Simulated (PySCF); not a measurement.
$^{17}$O chemical shifts

- shielding tensors at PBE0/pcSseg-1 (GIAO)
- structure optimised with GFN2-xTB
- run in PySCF 2.14.0 with density-fitted response routines
- in vacuum, single conformer, one averaged value for each set of equivalent atoms, non-relativistic Hamiltonian

Shieldings were converted by a linear fit to measured shifts: $^{17}$O: δ = 266.70 − 0.911σ (rms 10.7 ppm, 155 shifts, 12.2 ppm with the 3 outliers that the fit left out vs liquid water, solution or neat liquid). A few per cent of atoms miss by over 2 rms, more outside the fitted compound classes.

Problem. Give the $^{17}$O shifts of `CC(C)CS(=O)(=O)O`, `CC1=CC=CO[Si]1(F)F`.

Solution. 
```csv
compound,environment,δ (ppm)
[CH3:1][CH:2]([CH3:3])[CH2:4][S:5](=[O:6])(=[O:7])[OH:8],O6/7: S=O oxygen (×2),190.9
[CH3:1][CH:2]([CH3:3])[CH2:4][S:5](=[O:6])(=[O:7])[OH:8],"O8: oxygen bonded to S, H",155.6
CC1=CC=CO[Si]1(F)F,"oxygen bonded to C, Si, in a 6-membered ring",115.3
```

Problem. Order these by $^{17}$O shift, lowest first.
A. FC(F)OC1=C[SiH2]C=C1
B. FC(F)OC1CCCCC1
C. COCC1=C[SiH2]C1([SiH3])[SiH3]
D. O=C(Cl)C#CC(=O)Cl

Solution. C (-15.1 ppm, ether oxygen), B (88.9 ppm, ether oxygen), A (142.8 ppm, ether oxygen), D (516.5 ppm, carbonyl oxygen).

Run times: 6 timed runs behind this (PBE0/pcSseg-1 NMR shielding; inputs of 8 to 23 atoms) took 15 to 93 s of wall time each (median 33 s), on one thread of AMD EPYC 9R45 or Arm Neoverse V2 (where recorded). Some hosts were shared with other jobs, which can slow a run.
